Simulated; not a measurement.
One start relaxed at several levels (unnamed code in def2-TZVP with def2 ECPs; correlated levels with the program's default frozen cores; the program runs unrestricted): tin monoxide, multiplicity 3.

```xyz
2

Sn     0.9230     0.0088     0.0268
O     -0.9230    -0.0088    -0.0268
```
Charge 0, spin multiplicity 3.

MP2 started from a stationary point reached with r2SCANh/def2-TZVP with def2 ECPs; CCSD(T) started from a stationary point reached with r2SCANh/def2-TZVP with def2 ECPs. Bonds are judged by distance (1.2 times the sum of covalent radii, 1.32 for bridging hydrogen, 1.5 where pieces are held stiffly; atoms across a flat four-ring of two O, N, S or halogen bridges, and doubly bridged s-block atoms, are not joined).

The multiplicity alone is fixed; the levels may sit in different spatial states.

```
level      first stationary point  lowering from it (kcal/mol)  final structure  point group  O–Sn bonds (Å)  lowest mode (cm⁻¹)  rough cost (core-s, shared machine)
---------  ----------------------  ---------------------------  ---------------  -----------  --------------  ------------------  -----------------------------------
r2SCANh                   minimum                          0.0       same bonds          C∞v           2.041                 562                                   60
CAM-B3LYP                 minimum                          0.0       same bonds          C∞v           2.041                 564                                   40
MP2                       minimum                          0.0       same bonds          C∞v           2.033                 579        60 (from a pre-relaxed start)
CCSD(T)                   minimum                          0.0       same bonds          C∞v           2.041                 566      1000 (from a pre-relaxed start)
```

Spin–orbit coupling is left out, which matters for heavy atoms.
r2SCANh: At this level the state lies 51.2 kcal/mol above the end found at multiplicity 1.
r2SCANh, CAM-B3LYP: At the end point <S²> = 2.01.
CAM-B3LYP: At this level the state lies 52.8 kcal/mol above the end found at multiplicity 1.
MP2: At this level the state lies 74.3 kcal/mol above the end found at multiplicity 1.
MP2, CCSD(T): At the end point <S²> of the reference = 2.03.
CCSD(T): At this level the state lies 60.4 kcal/mol above the end found at multiplicity 1.
CCSD(T): Frozen orbitals beyond the core potentials: 5.
